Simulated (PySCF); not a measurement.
A survey of 29Si NMR shifts

Theoretical values (PySCF 2.14): geometry from GFN2-xTB, σ from GIAO-PBE0/pcSseg-1. Averaged over atoms made equivalent by symmetry, fast rotation or ring inversion, in vacuum, one computed conformer, no relativistic terms.

Shieldings were converted by a linear fit to measured shifts: 29Si: δ = 279.94 − 0.822σ (rms 8.9 ppm, 72 shifts, 25.8 ppm with the 6 outliers that the fit left out vs TMS, solution or neat liquid). A few per cent of atoms miss by over 2 rms, more outside the fitted compound classes.

Problem. Give the 29Si shifts of `C[Si](C)(F)[SiH3]`, `C#C[Si@@H]1CCC=C(C#N)C1`, `CS[SiH]1CC=CC1`, `C#C[SiH2][Si@@H](Cl)N([SiH3])[SiH3]`.

Solution. 
| compound | environment | δ (ppm) |
| --- | --- | --- |
| [CH3:1][Si:2]([CH3:3])([F:4])[SiH3:5] | Si2: silicon bonded to 2 C, F, Si | 32.0 |
| [CH3:1][Si:2]([CH3:3])([F:4])[SiH3:5] | Si5: silicon bonded to Si, 3 H | -107.5 |
| C#C[Si@@H]1CCC=C(C#N)C1 | silicon bonded to 3 C, H, in a 6-membered ring | -45.2 |
| CS[SiH]1CC=CC1 | silicon bonded to 2 C, S, H, in a 5-membered ring | 6.9 |
| [CH:1]#[C:2][SiH2:3][Si@@H:4]([Cl:5])[N:6]([SiH3:7])[SiH3:8] | Si4: silicon bonded to Cl, N, Si, H | -9.7 |
| [CH:1]#[C:2][SiH2:3][Si@@H:4]([Cl:5])[N:6]([SiH3:7])[SiH3:8] | Si7/8: silicon bonded to N, 3 H (×2) | -52.1 |
| [CH:1]#[C:2][SiH2:3][Si@@H:4]([Cl:5])[N:6]([SiH3:7])[SiH3:8] | Si3: silicon bonded to C, Si, 2 H | -91.0 |

Problem. Match the shifts 6.9, -8.2, -28.4, -41.0 ppm to `C#C[Si](C)(C)SC`, `CC(C)C1=C[SiH2]S1`, `CS[SiH]1CC=CC1`, `CCC1=CSC[SiH2]1`.

Solution. 6.9: CS[SiH]1CC=CC1 (silicon bonded to 2 C, S, H, in a 5-membered ring); -8.2: C#C[Si](C)(C)SC (silicon bonded to 3 C, S); -28.4: CCC1=CSC[SiH2]1 (silicon bonded to 2 C, 2 H, in a 5-membered ring); -41.0: CC(C)C1=C[SiH2]S1 (silicon bonded to C, S, 2 H, in a 4-membered ring).

Run times: 8 timed runs behind this (PBE0/pcSseg-1 NMR shielding; inputs of 14 to 19 atoms) took 27 s to 1.7 min of wall time each (median 54 s), on one thread of various Arm Neoverse processors. The hosts were shared with other jobs, which can slow a run.
